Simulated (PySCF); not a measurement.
PySCF job for B(H)(Me)2(SH2) (C₂H₉BS), SMILES CBC.S (of its parts, which are bonded in the computed structure), neutral, multiplicity 1, TDDFT-PBE/def2-SVPD. The structure is a stationary point at PBE-D3(BJ)/def2-SVP. The structure was generated by enumeration; whether it is a known compound was not checked.

```python
import numpy as np
from pyscf import gto, scf, dft, tdscf

mol = gto.M(
    atom='''
    B     0.66808103    0.35682266   -0.20901338
    H     1.65306828   -0.31922223   -0.52875104
    C     0.80015845    1.10310944    1.21271837
    H     1.52809399    1.93438452    1.08334522
    H     1.19482037    0.47345511    2.03784575
    H    -0.14558959    1.57498971    1.56094370
    C    -0.04108090    1.15825860   -1.40748787
    H     0.61731490    2.00856261   -1.69373524
    H    -1.01821253    1.60811417   -1.12116190
    H    -0.19625702    0.56380349   -2.33363634
    S    -0.55490683   -1.29614074    0.23995950
    H    -1.78731243   -0.71821827    0.38345504
    H    -0.86228699   -1.73993874   -1.01397334
    ''',
    basis='def2-SVPD',
    charge=0,
    spin=0,
    max_memory=1600,
    verbose=4,
)
mf = dft.RKS(mol, xc='pbe').density_fit(auxbasis='def2-universal-jkfit')
mf.grids.level = 3
mf.conv_tol = 1e-9
mf.max_cycle = 100
mf.kernel()
mf.grids = dft.Grids(mol).set(level=1).build(with_non0tab=True)  # coarser grid for the response kernel
td = tdscf.TDDFT(mf)
td.singlet = True
td.nstates = 10
td.conv_tol = 1e-4
td.positive_eig_threshold = 1e-6
td.kernel(x0=td.get_init_guess(mf, 15))
td.analyze()
tt = tdscf.TDA(mf)
tt.singlet = False
tt.nstates = 4
tt.conv_tol = 1e-4
tt.positive_eig_threshold = 1e-6
tt.kernel(x0=tt.get_init_guess(mf, 9))
tt.analyze(verbose=3)
```

Output:

```
PySCF version 2.14.0

[INPUT] verbose = 4
[INPUT] num. atoms = 13
[INPUT] num. electrons = 42
[INPUT] charge = 0
[INPUT] spin (= nelec alpha-beta = 2S) = 0
[INPUT] symmetry False subgroup None
[INPUT] Mole.unit = angstrom
[INPUT] Symbol           X                Y                Z      unit          X                Y                Z       unit  Magmom
[INPUT]  1 B      0.668081030000   0.356822660000  -0.209013380000 AA    1.262490175717   0.674297102439  -0.394978044570 Bohr   0.0
[INPUT]  2 H      1.653068280000  -0.319222230000  -0.528751040000 AA    3.123846314406  -0.603242587573  -0.999194653679 Bohr   0.0
[INPUT]  3 C      0.800158450000   1.103109440000   1.212718370000 AA    1.512080326756   2.084574727022   2.291705585529 Bohr   0.0
[INPUT]  4 H      1.528093990000   1.934384520000   1.083345220000 AA    2.887679133694   3.655456962398   2.047225764157 Bohr   0.0
[INPUT]  5 H      1.194820370000   0.473455110000   2.037845750000 AA    2.257883267351   0.894700490176   3.850970351609 Bohr   0.0
[INPUT]  6 H     -0.145589590000   1.574989710000   1.560943700000 AA   -0.275124451688   2.976299200908   2.949756088865 Bohr   0.0
[INPUT]  7 C     -0.041080900000   1.158258600000  -1.407487870000 AA   -0.077631649951   2.188791535422  -2.659766597947 Bohr   0.0
[INPUT]  8 H      0.617314900000   2.008562610000  -1.693735240000 AA    1.166556093613   3.795633236942  -3.200695731124 Bohr   0.0
[INPUT]  9 H     -1.018212530000   1.608114170000  -1.121161900000 AA   -1.924142818300   3.038895358332  -2.118688932297 Bohr   0.0
[INPUT] 10 H     -0.196257020000   0.563803490000  -2.333636340000 AA   -0.370872017823   1.065434184174  -4.409933556932 Bohr   0.0
[INPUT] 11 S     -0.554906830000  -1.296140740000   0.239959500000 AA   -1.048621933351  -2.449351017491   0.453457735988 Bohr   0.0
[INPUT] 12 H     -1.787312430000  -0.718218270000   0.383455040000 AA   -3.377530991731  -1.357235827959   0.724625006684 Bohr   0.0
[INPUT] 13 H     -0.862286990000  -1.739938740000  -1.013973340000 AA   -1.629486251876  -3.288007692121  -1.916131910210 Bohr   0.0

nuclear repulsion = 158.850536156011
number of shells = 71
number of NR pGTOs = 225
number of NR cGTOs = 159
basis = def2-SVPD
ecp = {}


[settings echo left out]
init E= -503.952465661849
  HOMO = -0.313771710418436  LUMO = -0.0543589012051391  gap/eV = 7.05898
cycle= 1 E= -504.001175828806  delta_E= -0.0487  |g|= 0.638  |ddm|= 4.13
  HOMO = -0.0997001597758573  LUMO = -0.0518959555748686  gap/eV = 1.30082
cycle= 2 E= -503.593233177776  delta_E= 0.408  |g|= 1.28  |ddm|= 2.87
  HOMO = -0.245128013196422  LUMO = -0.0406325686704321  gap/eV = 5.56460
cycle= 3 E= -504.130254387662  delta_E= -0.537  |g|= 0.0751  |ddm|= 2.18
  HOMO = -0.240523024182511  LUMO = -0.0519265536736744  gap/eV = 5.13197
cycle= 4 E= -504.130883226859  delta_E= -0.000629  |g|= 0.0628  |ddm|= 0.298
  HOMO = -0.242353598342515  LUMO = -0.0475835994396379  gap/eV = 5.29996
cycle= 5 E= -504.132130041531  delta_E= -0.00125  |g|= 0.00652  |ddm|= 0.114
  HOMO = -0.242260449666794  LUMO = -0.047192201248309  gap/eV = 5.30808
cycle= 6 E= -504.132142465223  delta_E= -1.24e-05  |g|= 0.00214  |ddm|= 0.0152
  HOMO = -0.242297725554438  LUMO = -0.0472489409537187  gap/eV = 5.30755
cycle= 7 E= -504.132143667275  delta_E= -1.2e-06  |g|= 0.000651  |ddm|= 0.00327
  HOMO = -0.242346405397527  LUMO = -0.0472523301498087  gap/eV = 5.30878
cycle= 8 E= -504.132143780141  delta_E= -1.13e-07  |g|= 0.000156  |ddm|= 0.00105
  HOMO = -0.242349839397329  LUMO = -0.0472535101403406  gap/eV = 5.30884
cycle= 9 E= -504.132143787472  delta_E= -7.33e-09  |g|= 3.52e-05  |ddm|= 0.000368
  HOMO = -0.242349518758717  LUMO = -0.0472540712438021  gap/eV = 5.30882
cycle= 10 E= -504.132143787894  delta_E= -4.22e-10  |g|= 1.05e-05  |ddm|= 9.37e-05
  HOMO = -0.242348777686021  LUMO = -0.047254973623351  gap/eV = 5.30877
Extra cycle  E= -504.132143787857  delta_E= 3.65e-11  |g|= 1.41e-05  |ddm|= 4.87e-05
converged SCF energy = -504.132143787857
tot grids = 44104
Overwritten attributes  positive_eig_threshold  of <class 'pyscf.tdscf.rks.CasidaTDDFT'>


******** <class 'pyscf.tdscf.rks.CasidaTDDFT'> for <class 'pyscf.df.df_jk.DFRKS'> ********
nstates = 10 singlet
deg_eia_thresh = 1.000e-03
wfnsym = None
conv_tol = 0.0001
eigh lindep = 1e-12
eigh level_shift = 0
eigh max_cycle = 100


Excitation energies (eV)
[5.35532553 5.52244912 5.63471461 5.66195972 6.039257   6.14236716
 6.54164646 6.78974885 7.19567669 7.26547977]

** Singlet excitation energies and oscillator strengths **
Excited State   1:      5.35533 eV    231.52 nm  f=0.0013
      21 -> 22       -0.61449
      21 -> 23       -0.34615
Excited State   2:      5.52245 eV    224.51 nm  f=0.0185
      20 -> 22        0.28439
      21 -> 22       -0.29888
      21 -> 23        0.56912
Excited State   3:      5.63471 eV    220.04 nm  f=0.0168
      20 -> 22        0.59659
      20 -> 23       -0.25984
      21 -> 22        0.15768
      21 -> 23       -0.20977
Excited State   4:      5.66196 eV    218.98 nm  f=0.0092
      20 -> 22        0.23966
      20 -> 23        0.65602
Excited State   5:      6.03926 eV    205.30 nm  f=0.0056
      19 -> 22        0.70046
Excited State   6:      6.14237 eV    201.85 nm  f=0.0371
      19 -> 23        0.69522
Excited State   7:      6.54165 eV    189.53 nm  f=0.0025
      21 -> 24        0.70425
Excited State   8:      6.78975 eV    182.60 nm  f=0.0019
      20 -> 24       -0.70292
Excited State   9:      7.19568 eV    172.30 nm  f=0.0284
      21 -> 25        0.70157
Excited State  10:      7.26548 eV    170.65 nm  f=0.0226
      18 -> 22        0.60537
      19 -> 24       -0.24487
      21 -> 26       -0.22427

** Transition electric dipole moments (AU) **
state          X           Y           Z        Dip. S.      Osc.
  1        -0.0543     -0.0786      0.0310      0.0101      0.0013
  2        -0.3211     -0.0992      0.1552      0.1370      0.0185
  3         0.2385      0.2408      0.0825      0.1217      0.0168
  4         0.1542      0.1118      0.1738      0.0665      0.0092
  5         0.0672      0.1488      0.1049      0.0377      0.0056
  6         0.2743      0.4108     -0.0522      0.2468      0.0371
  7        -0.1168     -0.0410      0.0057      0.0154      0.0025
  8         0.0567      0.0846     -0.0334      0.0115      0.0019
  9        -0.2112      0.3133      0.1358      0.1612      0.0284
 10        -0.2758     -0.0974      0.2031      0.1268      0.0226

** Transition velocity dipole moments (imaginary part, AU) **
state          X           Y           Z        Dip. S.      Osc.
  1        -0.0098     -0.0157      0.0062      0.0004      0.0013
  2        -0.0647     -0.0177      0.0317      0.0055      0.0181
  3         0.0491      0.0487      0.0187      0.0051      0.0165
  4         0.0330      0.0225      0.0383      0.0031      0.0098
  5         0.0155      0.0328      0.0228      0.0018      0.0055
  6         0.0612      0.0943     -0.0121      0.0128      0.0378
  7        -0.0276     -0.0096      0.0011      0.0009      0.0024
  8         0.0153      0.0223     -0.0089      0.0008      0.0022
  9        -0.0578      0.0858      0.0345      0.0119      0.0300
 10        -0.0748     -0.0230      0.0559      0.0093      0.0231

** Transition magnetic dipole moments (imaginary part, AU) **
state          X           Y           Z
  1         0.1147      0.1383      0.0898
  2         0.2211      0.1062      0.4507
  3         0.1383      0.0924     -0.1426
  4        -0.0443     -0.2502     -0.0846
  5        -0.2854      0.0195     -0.1416
  6        -0.1142      0.1177      0.2972
  7         0.0948      0.0277      0.4818
  8        -0.5462      0.1802      0.0895
  9        -0.0728      0.2263     -0.4716
 10         0.6631     -0.2619      0.0530
Overwritten attributes  positive_eig_threshold  of <class 'pyscf.tdscf.rks.TDA'>


******** <class 'pyscf.tdscf.rks.TDA'> for <class 'pyscf.df.df_jk.DFRKS'> ********
nstates = 4 triplet
deg_eia_thresh = 1.000e-03
wfnsym = None
conv_tol = 0.0001
eigh lindep = 1e-12
eigh level_shift = 0
eigh max_cycle = 100


Excitation energies (eV)
[5.22584547 5.33721649 5.4766876  5.59694271]

** Triplet excitation energies and oscillator strengths **
Excited State   1:      5.22585 eV    237.25 nm  f=0.0000
Excited State   2:      5.33722 eV    232.30 nm  f=0.0000
Excited State   3:      5.47669 eV    226.39 nm  f=0.0000
Excited State   4:      5.59694 eV    221.52 nm  f=0.0000
```

The run converged.

Cost: very roughly 60 core-seconds.
